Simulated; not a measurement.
Results of a calculation; reference values are marked as such.
Mc I, configuration [Rn] 5f14 6d7 7s2 7p6 (a chosen configuration; the ground configuration is not known). Level of theory: Dirac Kohn-Sham, PBEsol, spin-unpolarised, spherical densities, point nucleus; open shells fill j = l - 1/2 first (a radial shooting solver on a logarithmic mesh with Libxc functionals).

Normalised radial functions P(r) = r R(r) (large component), r in bohr:

| r | 7s1/2 | 7p1/2 |
|---|---|---|
| 0.002146 | 0.0911 | 0.0386 |
| 0.002955 | 0.0910 | 0.0482 |
| 0.00407 | 0.0828 | 0.0602 |
| 0.005604 | 0.0625 | 0.0746 |
| 0.007718 | 0.0273 | 0.0902 |
| 0.01063 | -0.0228 | 0.1038 |
| 0.01464 | -0.0794 | 0.1082 |
| 0.02 | -0.1209 | 0.0930 |
| 0.02754 | -0.1170 | 0.0452 |
| 0.03792 | -0.0386 | -0.0367 |
| 0.05222 | 0.0942 | -0.1220 |
| 0.07192 | 0.1760 | -0.1384 |
| 0.09904 | 0.0750 | -0.0224 |
| 0.1364 | -0.1618 | 0.1565 |
| 0.1878 | -0.2115 | 0.1664 |
| 0.2566 | 0.0948 | -0.0850 |
| 0.3534 | 0.3239 | -0.2735 |
| 0.4866 | -0.0296 | -0.0116 |
| 0.6702 | -0.4644 | 0.3771 |
| 0.9229 | -0.1800 | 0.2511 |
| 1.271 | 0.5483 | -0.3345 |
| 1.75 | 0.8731 | -0.7553 |
| 2.41 | 0.6265 | -0.7010 |
| 3.293 | 0.2627 | -0.4014 |
| 4.535 | 0.0606 | -0.1425 |
| 6.245 | 0.0069 | -0.0295 |
| 8.6 | 0.0003 | -0.0031 |

7s1/2: eigenvalue -24.329 eV, 6 radial nodes at r = 0.00928, 0.0419, 0.110, 0.238, 0.478, 1.00 bohr, <r> = 1.93 bohr, 90 % of the charge inside 2.75 bohr. 7p1/2: eigenvalue -12.955 eV, 5 radial nodes at r = 0.0333, 0.103, 0.235, 0.491, 1.07 bohr, <r> = 2.26 bohr, 90 % of the charge inside 3.28 bohr.

Time and hardware: the calculation behind this took 0.31 s on one thread (processor not recorded).
